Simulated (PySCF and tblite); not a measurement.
The numbers below are computed, except where a source is named.
C₂H₆F₄O₃Si₃, numbered as in [CH3:1][Si:2]1([CH3:3])[O:4][Si:5]([F:6])([F:7])[O:8][Si:9]([F:10])([F:11])[O:12]1.

Search: ETKDG and KDG, MMFF94s, GFN2-xTB, 60 starts; geometries at GFN2-xTB. Free energies are CAM-B3LYP-D3(BJ)/pcSseg-1 (IEF-PCM, dichloromethane) single points with GFN2-xTB rigid-rotor and vibrational terms (modes under about 100 cm⁻¹ blended into free rotors). Symmetry numbers and mirror images are counted. Conformers within 3 kcal/mol (GFN2-xTB free energy) were kept, 10 at most. GIAO shieldings: CAM-B3LYP/pcSseg-1 (IEF-PCM, dichloromethane). Shifts are against TMS (¹H), TMS (¹³C), TMS (²⁹Si) at the same level. Codes: tblite and PySCF.

Q: List the conformer-averaged shifts at 298.15 K.

A: ¹H: 0.46 (H1/H3, 6H) ppm. ¹³C: 2.6 (C1/C3) ppm. ²⁹Si: 5.1 (Si2), -102.9 (Si5/Si9) ppm.

Unscaled ²⁹Si shifts at such levels can be off by tens of ppm; differences between conformers or isomers are more reliable. Shifts are unscaled: against experiment ¹³C can be off by 15 ppm or more and ¹H by 0.8 ppm.

Run time: the run behind this (18 atoms in its input) took 5 min (wall time) on one thread of Intel Xeon at 2.5 GHz. The host was shared with other jobs.
